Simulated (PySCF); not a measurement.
Electrostatic solvation of a mixed set.

Level: PBE0/pcSseg-1 in PySCF, non-relativistic, each on one gas-phase PBE0-D3(BJ)/def2-SVP geometry that isn't relaxed in the solvent. The solvent is an IEF-PCM continuum (Bondi radii, 1.10 Å for H, scaled by 1.2). Specific hydrogen bonds and non-electrostatic terms are outside this model.

Task: Order them by E(solvent) − E(gas) in chloroform (ε = 4.711), most negative first (kJ/mol).
A. `FC1=C(C(F)(F)F)CC1`
B. `[SiH3:1][NH:2][SiH:3]1[CH2:4][SiH2:5][CH2:6]1` with Si1–N2–Si3–C4 -28°
C. `[CH3:1][O:2][C:3]1=[C:4]([SiH3:5])[P:6]1[C:7]([CH3:8])([CH3:9])[CH3:10]` with C1–O2–C3–C4 0°
D. `[CH3:1][CH2:2][P:3]1[CH2:4][CH2:5][C:6]([O:7][CH3:8])=[C:9]1[SiH3:10]` with C1–C2–P3–C4 -81°, C5–C6–O7–C8 11°, C2–P3–C4–C5 -81°, P3–C4–C5–C6 -22°, C4–C5–C6–O7 -168°, C2–P3–C9–C6 90°

Result: D (-16.7), C (-10.5), A (-9.2), B (-6.3).

```csv
SMILES,charge,ΔE (kJ/mol),polarisation term (kJ/mol),HOMO shift (eV),dipole gas (D),dipole solvent (D),atoms
CCP1CCC(OC)=C1[SiH3],0,-16.7,-19.6,-0.04,4.25,5.37,25
COC1=C([SiH3])P1C(C)(C)C,0,-10.5,-11.7,-0.03,2.20,2.73,25
FC1=C(C(F)(F)F)CC1,0,-9.2,-10.1,+0.18,3.14,3.63,13
[SiH3]N[SiH]1C[SiH2]C1,0,-6.3,-6.6,+0.11,1.05,1.27,17
```

The polarisation term is half the interaction of the solute with the induced surface charges.

Cost: 8 timed runs behind this (PBE0/pcSseg-1 NMR shielding; inputs of 13 to 25 atoms) took 32 s to 2.5 min of wall time each (median 61 s), on one thread of Arm Neoverse N1 or Arm Neoverse V1 (where recorded). Some hosts were shared with other jobs.
